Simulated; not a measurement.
Results of a calculation; reference values are marked as such.
Problem. All-electron atom: Mt I in [Rn] 5f14 6d7 7s2 (a chosen configuration; the ground configuration is not known). Code: a radial shooting solver on a logarithmic mesh with Libxc functionals. Model: Dirac Kohn-Sham, PW91, spin-unpolarised, spherical densities, finite nucleus; open shells fill j = l - 1/2 first; Fermi nuclear charge, rms radius 6.02 fm (estimated from 0.836 A^(1/3) + 0.57 fm). Some entries of the table are withheld. Estimate them.

| orbital | occ. | eigenvalue (eV) | <r^2> (bohr^2) | <r> (bohr) |
|---|---|---|---|---|
| 1s1/2 | 2 | -177792.3 | 0.0001552 | 0.01034 |
| 2s1/2 | 2 | -35638.54 | 0.002214 | 0.04245 |
| 2p1/2 | 2 | (1) | (2) | 0.03319 |
| 2p3/2 | 4 | (3) | (4) | 0.04605 |
| 3s1/2 | 2 | -9467.105 | 0.01456 | 0.1121 |
| 3p1/2 | 2 | -9003.011 | 0.01276 | (5) |
| 3p3/2 | 4 | -6769.605 | 0.01873 | (6) |
| 3d3/2 | 4 | -6038.813 | 0.01375 | 0.1082 |
| 3d5/2 | 6 | -5643.953 | 0.01528 | 0.1145 |
| 4s1/2 | 2 | -2654.602 | 0.06565 | 0.2407 |
| 4p1/2 | 2 | -2429.353 | 0.06387 | 0.2364 |
| 4p3/2 | 4 | -1800.335 | 0.08822 | 0.2786 |
| 4d3/2 | 4 | -1448.058 | 0.08420 | 0.2703 |
| 4d5/2 | 6 | -1343.504 | 0.09123 | 0.2818 |
| 4f5/2 | 6 | -880.3340 | 0.07904 | 0.2615 |
| 4f7/2 | 8 | -849.9404 | 0.08216 | 0.2669 |
| 5s1/2 | 2 | -663.5562 | 0.2572 | 0.4793 |
| 5p1/2 | 2 | -564.5858 | 0.2683 | 0.4884 |
| 5p3/2 | 4 | -388.8399 | 0.3687 | 0.5730 |
| 5d3/2 | 4 | -244.3242 | 0.4231 | (7) |
| 5d5/2 | 6 | -219.0624 | 0.4602 | (8) |
| 6s1/2 | 2 | -110.6156 | 1.122 | 1.003 |
| 6p1/2 | 2 | -76.7767 | 1.311 | 1.082 |
| 5f5/2 | 6 | -51.5276 | 0.6916 | (9) |
| 5f7/2 | 8 | -46.6141 | 0.7283 | (10) |
| 6p3/2 | 4 | -43.3938 | 1.989 | 1.330 |
| 7s1/2 | 2 | -8.0524 | 8.343 | 2.708 |
| 6d3/2 | 4 | -7.1078 | 4.257 | 1.899 |
| 6d5/2 | 3 | -4.9323 | 5.223 | 2.090 |

Solution. 
(1) 2p1/2 eigenvalue (eV): -34686.45
(2) 2p1/2 <r^2> (bohr^2): 0.001442
(3) 2p3/2 eigenvalue (eV): -25388.62
(4) 2p3/2 <r^2> (bohr^2): 0.002591
(5) 3p1/2 <r> (bohr): 0.1038
(6) 3p3/2 <r> (bohr): 0.1267
(7) 5d3/2 <r> (bohr): 0.6108
(8) 5d5/2 <r> (bohr): 0.6372
(9) 5f5/2 <r> (bohr): 0.7681
(10) 5f7/2 <r> (bohr): 0.7877

Timing: the calculation behind this took 0.28 s of wall time on one thread of Arm Neoverse N1. The host was shared with other jobs, which can slow a run.
